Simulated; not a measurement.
fac-MnBr3(THF)3 (C12H24Br3MnO3), relaxed as a quintet with UKS r2SCAN-D4/def2-SVP, starting from the GFN2-xTB geometry. Force threshold 0.03 eV/Å.

Single mean-field runs in def2-SVP are fitted with def2-universal-jkfit. The charge 0 quintet is spin-contaminated (final ⟨S²⟩ up to 6.19, 6.00 for a pure state).

Start:

```tsv
atom	x (Å)	y (Å)	z (Å)
Mn1	1.418	1.096	-0.741
Br2	2.760	0.104	-2.304
O3	-0.119	1.736	0.713
C4	-1.510	1.611	0.430
C5	-2.211	2.220	1.637
C6	-1.311	3.422	1.914
C7	0.078	2.892	1.549
H8	-1.726	0.552	0.270
H9	-1.755	2.176	-0.481
H10	-3.240	2.496	1.420
H11	-2.195	1.524	2.477
H12	-1.582	4.252	1.260
H13	-1.355	3.759	2.946
H14	0.671	3.641	1.012
H15	0.641	2.567	2.431
Br16	0.779	2.991	-2.014
O17	1.150	-1.035	0.667
C18	0.669	-0.966	2.011
C19	1.281	-2.144	2.764
C20	2.602	-2.319	2.021
C21	2.173	-2.037	0.587
H22	-0.425	-0.991	1.990
H23	0.999	-0.020	2.456
H24	1.409	-1.926	3.821
H25	0.661	-3.035	2.655
H26	3.322	-1.568	2.347
H27	3.035	-3.309	2.132
H28	2.988	-1.666	-0.037
H29	1.744	-2.933	0.118
Br30	3.125	1.500	0.855
O31	-0.411	-0.265	-1.824
C32	-0.534	-1.682	-1.760
C33	-1.684	-2.028	-2.697
C34	-1.426	-1.054	-3.844
C35	-0.832	0.165	-3.131
H36	-0.713	-1.953	-0.719
H37	0.400	-2.148	-2.104
H38	-1.663	-3.069	-3.007
H39	-2.641	-1.815	-2.217
H40	-0.698	-1.475	-4.537
H41	-2.328	-0.798	-4.395
H42	0.023	0.571	-3.681
H43	-1.570	0.961	-2.989
```

```
step   energy (eV)  largest force component (eV/Å)  SCF passes
   1  -260386.4703                           1.252          44
   2  -260386.6938                           0.729          29
   3  -260386.7796                           0.549          25
   4  -260386.8021                           0.337          30
   5  -260386.8219                           0.075          25
   6  -260386.8260                           0.101          25
   7  -260386.8358                           0.086          24
   8  -260386.8414                           0.274          28
   9  -260386.8503                           0.117          25
  10  -260386.8513                           0.072          25
  11  -260386.8558                           0.032          25
  12  -260386.8573                           0.030          25
  13  -260386.8581                           0.021          26
  14  -260386.8585                           0.015          25
```

Force components are those of the run's own axes.

End:

```xyz
43

Mn    1.208    0.946   -0.673
Br    2.562    0.047   -2.411
O    -0.161    1.543    0.775
C    -1.587    1.451    0.502
C    -2.226    2.325    1.564
C    -1.215    3.467    1.657
C     0.115    2.739    1.582
H    -1.865    0.389    0.541
H    -1.767    1.843   -0.513
H    -3.236    2.652    1.275
H    -2.298    1.784    2.523
H    -1.318    4.136    0.787
H    -1.307    4.067    2.575
H     0.911    3.306    1.084
H     0.476    2.385    2.561
Br    0.603    3.055   -1.853
O     1.154   -1.036    0.579
C     0.682   -0.987    1.941
C     1.266   -2.221    2.609
C     2.627   -2.309    1.920
C     2.280   -1.949    0.485
H    -0.420   -0.963    1.924
H     1.057   -0.061    2.411
H     1.329   -2.114    3.702
H     0.657   -3.114    2.384
H     3.311   -1.550    2.334
H     3.106   -3.296    2.004
H     3.092   -1.442   -0.054
H     1.953   -2.831   -0.099
Br    3.126    1.440    0.805
O    -0.502   -0.160   -1.654
C    -0.670   -1.591   -1.522
C    -1.639   -1.975   -2.626
C    -1.202   -1.028   -3.742
C    -0.935    0.261   -2.983
H    -1.025   -1.803   -0.503
H     0.313   -2.075   -1.662
H    -1.567   -3.040   -2.892
H    -2.679   -1.765   -2.322
H    -0.268   -1.390   -4.204
H    -1.952   -0.898   -4.536
H    -0.146    0.887   -3.420
H    -1.845    0.876   -2.858
```

By distances, no bond broke or formed. The bond that changes most is Mn1–O31, from 2.52 to 2.26 Å (atoms count from 1).

The force fell under the threshold at step 13, but the optimiser went on. No frequencies were taken in this run, so the end may be a saddle point.

Hardware: 2 threads of AMD EPYC 7R13 on a shared host and a share (18 GiB) of an NVIDIA H100 80GB HBM3. Wall time 94 s, peak host memory 1.1 GiB.
